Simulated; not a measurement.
Reactions of C$_{2}$H$_{5}$BF$_{2}$O (`CBC(O)(F)F`).

Isolated molecules relaxed with PBE0-D4/def2-TZVP; ΔE leaves out vibrations. CCSD(T)/CBS adds triple-zeta CCSD(T) − MP2 to the extrapolated MP2 energy (def2 sets, frozen cores). This one scheme is used for every species, atoms too. DFT in def2-TZVPP. B3LYP here is the variant with VWN-RPA as its local correlation; programs differ in this. Open shells (•) are unrestricted, without spin–orbit coupling. Spin–orbit coupling would lower the free atoms: a little for B, C, F, O. Each species was taken in one conformer, which may not be the lowest. Close contacts that the SMILES don't draw, and that count in the energies: H···Al 1.95 Å in `CB[NH][AlH2]`.

```
                                                reaction  B3LYP-D4 (kJ/mol)  CCSD(T)/CBS(def2) (kJ/mol)
             `CBC(O)(F)F` → B• + 2 C• + 2 F• + 5 H• + O•               4280                        4275
               `CBC(O)(F)F` + `NCF` → `CBNCF` + `OC(F)F`               -151                        -153
              `CBC(O)(F)F` + CH₃OH → `COC(O)(F)F` + `BC`                  1                           0
`CBC(O)(F)F` + `[NH2][AlH2]` → `CB[NH][AlH2]` + `OC(F)F`               -130                        -136
                    `CBC(O)(F)F` → `B[C@@H](F)[C@H](O)F`                 87                          85
                          `CBC(O)(F)F` → `F[C]F` + `CBO`                 93                          92
           `CBC(O)(F)F` + `C#CCC` → `CBC#CCC` + `OC(F)F`                -84                         -78
                               `CBC(O)(F)F` → `CCOB(F)F`               -473                        -482
                 `CBC(O)(F)F` + NH₃ → `NC(O)(F)F` + `BC`                 16                          15
     `CBC(O)(F)F` + `C[SiH2]N` → `CBN[SiH2]C` + `OC(F)F`               -156                        -156
```

Largest T1 diagnostic: 0.017, for `F[C]F`.

Wall times of runs on species here (3 to 15 atoms): PBE0-D4/def2-TZVPP single point (19 runs), 0.46 to 17 s each; B3LYP-D4/def2-TZVPP single point (19 runs), 0.83 to 27 s each; PBE0-D4/def2-TZVP relaxation (19 runs), 2.4 s to 1.7 min each; PBE0-D4/def2-TZVP vibrational analysis (15 runs), 4.8 s to 4.2 min each; CCSD(T)/def2-TZVPP single point (19 runs), 1.6 s to 20 min each. They ran on 2 to 4 threads of various AMD EPYC, Arm Neoverse and Intel Xeon processors (where recorded). Some hosts were shared with other jobs. The program was a development build.
